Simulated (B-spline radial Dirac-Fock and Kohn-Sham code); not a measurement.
Photoabsorption cross section of Md⁷⁺ by shell

System: the Md⁷⁺ ion in the configuration [Rn] 5f8.

Calculated with a radial B-spline solver, using independent-particle photoionisation in a Dirac-Hartree-Slater potential with a Latter tail, all multipoles, thresholds from Dirac-Fock ΔSCF.

Computed thresholds (eV): K 145645.1, L1 28522.8, L2 27563.1, L3 21481.2, M1 7574.1, M2 7136.4, M3 5690.1, M4 5018.9, M5 4746.3, N1 2156.9, N2 1953.1, N3 1555.2, N4 1236.3, N5 1166.0, N6 744.5, N7 725.5, O1 599.6, O2 512.8, O3 409.4, O4 279.4, O5 263.6, O6 120.0, O7 117.3, P1 173.2, P2 141.5, P3 119.0.

```tsv
photon energy (eV)	total (b)	K (%)	L (%)	M (%)	N (%)	O (%)	P (%)
120	7.453e+06	–	–	–	–	100.0	–
200	899900	–	–	–	–	66.3	33.7
285	653300	–	–	–	–	76.3	23.7
600	807200	–	–	–	–	93.5	6.5
671	767800	–	–	–	–	94.1	5.9
3170	398000	–	–	–	83.5	15.3	1.1
3760	269100	–	–	–	82.9	15.8	1.3
4000	232900	–	–	–	82.7	16.0	1.3
6000	318100	–	–	72.0	22.7	4.9	0.5
30000	21940	–	73.1	19.7	5.5	1.4	0.2
45100	7817	–	74.0	19.1	5.3	1.4	0.3
100000	970.9	–	74.6	18.5	5.2	1.4	0.3
```
